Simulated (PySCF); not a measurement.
**Highest orbital energy against ionisation energy along the 6p block**

Calculated with PySCF 2.14, no spin-orbit coupling. Each cell gives −ε(HOMO) / ΔSCF in eV; NIST values include spin-orbit coupling, (s) semi-empirical, (t) theoretical.

| species | UHF | LDA | PBE | PBE0 | r2SCAN | NIST (lowest levels) |
| --- | --- | --- | --- | --- | --- | --- |
| Tl (aug-cc-pwCVDZ-PP with ECP60MDF, ECP) | 5.224 / 5.001 | 2.760 / 5.569 | 2.689 / 5.412 | 3.427 / 5.427 | 2.910 / 5.492 | 6.108 |
| Pb (aug-cc-pwCVDZ-PP with ECP60MDF, ECP) | 6.936 / 6.572 | 4.007 / 7.163 | 3.919 / 6.979 | 4.795 / 7.016 | 4.208 / 7.100 | 7.417 |
| Bi (aug-cc-pwCVDZ-PP with ECP60MDF, ECP) | 8.688 / 8.226 | 5.290 / 8.766 | 5.198 / 8.575 | 6.210 / 8.649 | 5.571 / 8.776 | 7.286 |
| Po (aug-cc-pwCVDZ-PP with ECP60MDF, ECP) | 7.850 / 7.238 | 5.096 / 8.595 | 4.917 / 8.283 | 5.866 / 8.265 | 5.117 / 8.238 | 8.418 |
| At (aug-cc-pwCVDZ-PP with ECP60MDF, ECP) | 9.725 / 9.019 | 6.498 / 10.289 | 6.318 / 9.977 | 7.395 / 9.993 | 6.577 / 9.966 | 9.318 |
| Rn (aug-cc-pwCVDZ-PP with ECP60MDF, ECP) | 11.654 / 10.873 | 7.927 / 11.997 | 7.756 / 11.695 | 8.964 / 11.757 | 8.104 / 11.773 | 10.748 |

Q: How far is −ε(HOMO) from ΔSCF on average for each method, and why?

A: UHF 0.52 eV; LDA -3.47 eV; PBE -3.35 eV; PBE0 -2.41 eV; r2SCAN -3.14 eV. Hartree-Fock orbital energies lack relaxation and so exceed the ΔSCF value; semilocal functionals have convex E(N) from self-interaction, so their HOMO lies far too high; exact exchange moves hybrids part of the way back.

Cost: 3 of the runs behind this (PySCF) took 0.64 to 4 s of wall time each, on one thread of Arm Neoverse V1. The hosts were shared with other jobs. Work shared with other runs, such as the integrals, isn't counted.
